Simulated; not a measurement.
`[GeH3][CH]1C=N1`. The species carries charge 0 and has multiplicity 1.

Z-matrix (Å, degrees):
```
Ge
C 1 1.951
H 1 1.538 2 110.4
H 1 1.537 2 108.6 3 120.4
H 1 1.540 2 109.8 3 -119.8
C 2 1.448 1 123.4 3 -135.3
N 2 1.550 1 118.7 3 -77.8
H 2 1.090 1 116.4 3 64.3
H 6 1.083 2 150.9 1 -79.1
```

(1) What are the harmonic wavenumbers in cm⁻¹ at PBE0-D4/def2-TZVP (finite differences of forces, unscaled)? (Best estimate.)

(2) Is this a minimum?

(3) Give the ideal-gas thermochemistry at 298.15 K and 1 bar (rigid rotor, harmonic oscillator; point group C1, symmetry number 1).

(4) And at 400, 500, 600, 800 and 1000 K?

(5) Rotational constants (cm⁻¹)?

## Answers

(1) The program gave: 69, 229, 253, 494, 579, 661, 726, 826, 840, 877, 886, 1011, 1042, 1266, 1303, 1780, 2144, 2153, 2160, 3103, 3226.

(2) Yes, all 21 modes are real.

(3) Zero-point energy 153.3 kJ/mol; H(298) − E = 170.5 kJ/mol; entropy 318.4 J/(mol·K), of which translation 168.1, rotation 106.5, vibration 43.8; G(298) − E = 75.6 kJ/mol. Modes under 100 cm⁻¹ are hindered rotations or soft bends, so the harmonic entropy is rough.

(4) 
```csv
T (K),H − E (kJ/mol),S (J/mol/K),G − E (kJ/mol)
400,180.4,346.7,41.7
500,191.8,372.2,5.7
600,204.6,395.5,-32.7
800,233.3,436.7,-116.0
1000,265.2,472.2,-207.0
```

(5) 0.623, 0.08274, 0.08123.

Wall times of runs on this molecule (9 atoms): PBE0-D4/def2-TZVP relaxation, 54 s; PBE0-D4/def2-TZVP vibrational analysis, 3 min. They ran on 2 threads of Arm Neoverse V1. The hosts were shared, so the times are rough. The program was a development build.
